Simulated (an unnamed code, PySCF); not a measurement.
This singlet lies 0.57 eV below the relaxed triplet at the level frozen-core CCSD(T)/cc-pVTZ // PBE0-D3(BJ)/def2-TZVP (unnamed code).

The numbers are results of PBE-D3(BJ)/def2-TZVP // PBE0-D3(BJ)/def2-TZVP (PySCF), not measurements.

```python
import json, numpy as np
from pyscf import gto, dft
from fastk import lowrank_exchange
atoms = """
Si     1.737537     0.462075    -0.554404
Si    -0.552522     0.188905     0.036016
H      2.015571    -0.869712     0.138502
H     -1.418315     1.365985    -0.248473
H     -0.758153    -0.209369     1.458129
H     -1.024119    -0.937885    -0.829770
"""
def scf(charge, spin, dm0=None):
    mol = gto.M(atom=atoms, basis='def2-tzvp', ecp={}, charge=charge, spin=spin, verbose=4, max_memory=2520)
    mf = dft.KS(mol, xc='pbe').density_fit(auxbasis="def2-universal-jkfit")
    mf.disp = 'd3bj'
    mf.grids.level = 3
    mf.conv_tol = 1e-8
    mf.max_cycle = 60
    mf.kernel(dm0)
    if not mf.converged:
        mf = mf.newton().run(mf.mo_coeff, mf.mo_occ).undo_soscf()
    return mf
mf = scf(0, 0)
lowrank_exchange(mf)  # same exchange matrices as the stock routine, built faster for response steps
e, occ = np.ravel(mf.mo_energy), np.ravel(mf.mo_occ)
ev = 27.211386245988
occupied, empty = np.sort(e[occ > 0]) * ev, np.sort(e[occ == 0]) * ev
print("highest occupied levels (eV):", np.round(occupied[-6:], 3))
print("lowest empty levels (eV):", np.round(empty[:6], 3))
res = dict(converged=bool(mf.converged), energy=mf.e_tot, dispersion=float(mf.get_dispersion()) if mf.do_disp() else 0.0, nlc=bool(mf.do_nlc()), nao=mf.mol.nao, cycles=mf.cycles,
           occupied=occupied[-8:].tolist(), empty=empty[:8].tolist(), dipole=mf.dip_moment().tolist(), s2=float(mf.spin_square()[0]),
           mulliken=mf.mulliken_pop(verbose=3)[1].tolist(), meta_lowdin=mf.mulliken_meta(verbose=3)[1].tolist())
mf.grids = dft.gen_grid.Grids(mf.mol).set(level=1).build()  # coarser grid for the response steps
res["stable_to_uks"] = bool(mf.stability(internal=False, external=True, return_status=True)[3])
json.dump(res, open("result.json", "w"))
```

Output (fastk is a local helper that only speeds up exchange builds; the second block of atomic charges is the meta-Löwdin one):

```
nuclear repulsion = 73.9909330139234
number of shells = 42
number of NR pGTOs = 158
number of NR cGTOs = 98
basis = def2-tzvp
ecp = {}

******** <class 'pyscf.df.df_jk.DFRKS'> ********
method = DFRKS
initial guess = minao
damping factor = 0
level_shift factor = 0
DIIS = <class 'pyscf.scf.diis.CDIIS'>
diis_start_cycle = 1
diis_space = 8
diis_damp = 0
SCF conv_tol = 1e-08
SCF conv_tol_grad = None
SCF max_cycles = 60
direct_scf = False
XC library pyscf.dft.libxc version 7.1.2
    S. Lehtola, C. Steigemann, M. J. T. Oliveira, and M. A. L. Marques,  SoftwareX 7, 1–5 (2018)
XC functionals = pbe
    J. P. Perdew, K. Burke, and M. Ernzerhof,  Phys. Rev. Lett. 77, 3865 (1996)
    J. P. Perdew, K. Burke, and M. Ernzerhof,  Phys. Rev. Lett. 78, 1396 (1997)
    J. P. Perdew, K. Burke, and M. Ernzerhof,  Phys. Rev. Lett. 77, 3865 (1996)
    J. P. Perdew, K. Burke, and M. Ernzerhof,  Phys. Rev. Lett. 78, 1396 (1997)
radial grids:
    Treutler-Ahlrichs [JCP 102, 346 (1995); DOI:10.1063/1.469408] (M4) radial grids

becke partition: Becke, JCP 88, 2547 (1988); DOI:10.1063/1.454033
grids dens level: 3
symmetrized grids: False
small_rho_cutoff = 0
Initial guess from minao.
tot grids = 77592
Calc dispersion correction with DFTD3.
Parameters: xc=pbe, version=d3bj, atm=False
init E= -580.82029596574
  HOMO = -0.225233563356921  LUMO = -0.154687462977272  gap/eV = 1.91966
cycle= 1 E= -581.006073959086  delta_E= -0.186  |g|=  0.2  |ddm|=  1.7
  HOMO = -0.21159441358542  LUMO = -0.164366878989849  gap/eV = 1.28513
cycle= 2 E= -581.003298995787  delta_E= 0.00277  |g|= 0.184  |ddm|= 0.396
  HOMO = -0.201318965356107  LUMO = -0.148068052716154  gap/eV = 1.44903
cycle= 3 E= -581.015799256324  delta_E= -0.0125  |g|= 0.0593  |ddm|= 0.31
  HOMO = -0.208504262597812  LUMO = -0.155061830374759  gap/eV = 1.45424
cycle= 4 E= -581.01730195829  delta_E= -0.0015  |g|= 0.00451  |ddm|= 0.0901
  HOMO = -0.209266388361682  LUMO = -0.15556550461041  gap/eV = 1.46128
cycle= 5 E= -581.017303767934  delta_E= -1.81e-06  |g|= 0.00335  |ddm|= 0.0114
  HOMO = -0.208992833460918  LUMO = -0.15531762504815  gap/eV = 1.46058
cycle= 6 E= -581.017309043914  delta_E= -5.28e-06  |g|= 0.000801  |ddm|= 0.00647
  HOMO = -0.208923215456471  LUMO = -0.155267030022042  gap/eV = 1.46006
cycle= 7 E= -581.017309364259  delta_E= -3.2e-07  |g|= 0.000195  |ddm|= 0.00154
  HOMO = -0.208925117021966  LUMO = -0.155272186701618  gap/eV = 1.45997
cycle= 8 E= -581.017309381702  delta_E= -1.74e-08  |g|= 4.86e-05  |ddm|= 0.000358
  HOMO = -0.208925059444361  LUMO = -0.155272471002355  gap/eV = 1.45996
cycle= 9 E= -581.017309382748  delta_E= -1.05e-09  |g|= 1.12e-05  |ddm|= 6.67e-05
  HOMO = -0.208924691198712  LUMO = -0.155272081280819  gap/eV = 1.45996
Extra cycle  E= -581.017309382723  delta_E= 2.55e-11  |g|= 1.28e-05  |ddm|= 2.69e-05
converged SCF energy = -581.017309382723
highest occupied levels (eV): [-13.692 -11.583  -8.566  -8.489  -7.2    -5.685]
lowest empty levels (eV): [-4.225 -0.45   0.066  0.336  0.434  0.985]
Calc dispersion correction with DFTD3.
Parameters: xc=pbe, version=d3bj, atm=False
Dipole moment(X, Y, Z, Debye):  0.18135, -0.03812,  0.11447
 ** Mulliken atomic charges  **
charge of    0Si =      0.04257
charge of    1Si =      0.00168
charge of    2H =     -0.00570
charge of    3H =     -0.01951
charge of    4H =     -0.01009
charge of    5H =     -0.00895
 ** Mulliken atomic charges  **
charge of    0Si =      0.10035
charge of    1Si =      0.14291
charge of    2H =     -0.06722
charge of    3H =     -0.07030
charge of    4H =     -0.05641
charge of    5H =     -0.04933
tot grids = 22712
rhf_real2complex: lowest eigs of H = [0.05366329 0.10935029 0.15689317]
<class 'pyscf.df.df_jk.DFRKS'> wavefunction is stable in the real -> complex stability analysis
rhf_external: lowest eigs of H = [0.00285679 0.07215704 0.13950905]
<class 'pyscf.df.df_jk.DFRKS'> wavefunction is stable in the RHF/RKS -> UHF/UKS stability analysis
```

Cost: about 8 core-seconds (a rough figure).
